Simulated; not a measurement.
Reactions of C₂H₆AlClSi (`C=[C](Cl)[AlH][SiH3]`).

Isolated molecules relaxed with PBE0-D4/def2-TZVP; ΔE leaves out vibrations. CCSD(T)/CBS is the MP2 limit (def2-TZVPP, def2-QZVPP) plus CCSD(T) − MP2 in def2-TZVPP, frozen cores. DFT in def2-TZVPP. For Mg outer-core shells are correlated without core-valence functions, which leaves a few kJ/mol of doubt a bond. Each species was taken in one conformer, which may not be the lowest.

| reaction | CCSD(T)/CBS(def2) (kJ/mol) |
| --- | --- |
| `C=[C](Cl)[AlH][SiH3]` + `CC1BN1` → `C=[C](Cl)[AlH][CH3]` + `[SiH3]C1BN1` | ? |
| `C=[C](Cl)[AlH][SiH3]` + `COBCl` → `[SiH3][AlH][Cl]` + `C=C(Cl)BOC` | -89 |
| `C=[C](Cl)[AlH][SiH3]` + `C[O][Mg][O][SiH3]` → `[SiH3][O][Mg][O][SiH3]` + `C=[C](Cl)[AlH][CH3]` | -220 |
| `C=[C](Cl)[AlH][SiH3]` + `CCC(=O)O` → `O=C(O)C[SiH3]` + `C=[C](Cl)[AlH][CH3]` | -29 |

Problem. Fill in the missing values. (Estimate.)

Solution. The program gave: `C=[C](Cl)[AlH][SiH3]` + `CC1BN1` → `C=[C](Cl)[AlH][CH3]` + `[SiH3]C1BN1`: -25.3 kJ/mol.

Largest T1 diagnostic: 0.014, for `O=C(O)C[SiH3]`.

Wall-clock times of runs on species here: PBE0-D4/def2-TZVP vibrational analysis (7 runs), 84 s to 2.4 min each. They ran on 2 to 4 threads of Arm Neoverse V1 or Arm Neoverse V2 (where recorded). Some shared hosts; development build.
